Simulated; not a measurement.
Bk+, configuration [Rn] 5f9 7s0.5 6d0.5 (fractional occupations, a model configuration). Calculated with a radial shooting solver on a logarithmic mesh with Libxc functionals: Dirac Kohn-Sham, revPBE, spin-unpolarised, spherical densities, finite nucleus; open shells are shared between the two j in proportion to 2j + 1; Fermi nuclear charge, rms radius 5.82 fm (estimated from 0.836 A^(1/3) + 0.57 fm). Some entries of the table are withheld. Estimate them.

| orbital | occ. | eigenvalue (eV) | r(max) (bohr) | <1/r> (bohr^-1) |
|---|---|---|---|---|
| 1s1/2 | 2 | -131707.4 | 0.007361 | 135.0 |
| 2s1/2 | 2 | -25110.55 | 0.04471 | 34.58 |
| 2p1/2 | 2 | -24289.76 | 0.03138 | 34.60 |
| 2p3/2 | 4 | -19293.89 | 0.04098 | 24.24 |
| 3s1/2 | 2 | -6448.847 | 0.1266 | 12.51 |
| 3p1/2 | 2 | -6067.107 | 0.1167 | 12.43 |
| 3p3/2 | 4 | -4900.050 | 0.1356 | 9.677 |
| 3d3/2 | 4 | -4294.920 | 0.1039 | (1) |
| 3d5/2 | 6 | -4065.571 | 0.1088 | (2) |
| 4s1/2 | 2 | -1696.465 | 0.2809 | 5.367 |
| 4p1/2 | 2 | -1520.100 | 0.2762 | 5.261 |
| 4p3/2 | 4 | -1207.781 | 0.3123 | 4.319 |
| 4d3/2 | 4 | -927.4947 | 0.2993 | 4.144 |
| 4d5/2 | 6 | -871.1507 | 0.3094 | 3.960 |
| 4f5/2 | 6 | -501.9988 | 0.2599 | 3.713 |
| 4f7/2 | 8 | -486.6693 | 0.2643 | 3.644 |
| 5s1/2 | 2 | -388.6046 | 0.5757 | 2.419 |
| 5p1/2 | 2 | (3) | 0.5888 | 2.308 |
| 5p3/2 | 4 | (4) | 0.6617 | 1.951 |
| 5d3/2 | 4 | -133.7288 | 0.7052 | 1.731 |
| 5d5/2 | 6 | -122.0461 | 0.7284 | 1.659 |
| 6s1/2 | 2 | (5) | 1.216 | 1.006 |
| 6p1/2 | 2 | -39.0258 | 1.322 | 0.8886 |
| 6p3/2 | 4 | -26.9605 | 1.535 | 0.7313 |
| 5f5/2 | 3.85714 | -10.2168 | 0.8890 | 1.113 |
| 7s1/2 | 0.5 | -8.8478 | 3.180 | 0.3402 |
| 5f7/2 | 5.14286 | -8.7599 | 0.9079 | 1.074 |
| 6d3/2 | 0.2 | (6) | (7) | 0.4330 |
| 6d5/2 | 0.3 | (8) | (9) | 0.4023 |
| 7p1/2 | 0 | -5.6193 | 3.983 | (10) |
| 7p3/2 | 0 | -4.7107 | 4.711 | (11) |

Answer. 
(1) 3d3/2 <1/r> (bohr^-1): 9.581
(2) 3d5/2 <1/r> (bohr^-1): 9.059
(3) 5p1/2 eigenvalue (eV): -317.1489
(4) 5p3/2 eigenvalue (eV): -238.6866
(5) 6s1/2 eigenvalue (eV): -59.9037
(6) 6d3/2 eigenvalue (eV): -6.4896
(7) 6d3/2 r(max) (bohr): 2.209
(8) 6d5/2 eigenvalue (eV): -5.9267
(9) 6d5/2 r(max) (bohr): 2.358
(10) 7p1/2 <1/r> (bohr^-1): 0.2648
(11) 7p3/2 <1/r> (bohr^-1): 0.2268

The calculation behind this took 0.33 s of wall time on one thread (processor not recorded).
